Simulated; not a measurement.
The gradient vanishes at this geometry of MnH4.

```xyz
5

Mn     0.0002     0.0000     0.0001
H      0.0418    -0.0048     1.5390
H      1.4506    -0.0218    -0.5154
H     -0.7264     1.2581    -0.5089
H     -0.7662    -1.2317    -0.5149
```
Charge 0, spin multiplicity 2.

Is this stationary point a minimum or a saddle point for PBE/def2-TZVP, unrestricted? Give the evidence from the Hessian.

Minimum. Vibrational wavenumbers (cm⁻¹): 468, 601, 601, 689, 786, 1887, 1887, 1890, 1893. At this level the state lies 133.5 kJ/mol above the minimum found at multiplicity 4, which relaxes from the same start to a different geometry. At this point <S²> = 0.79.
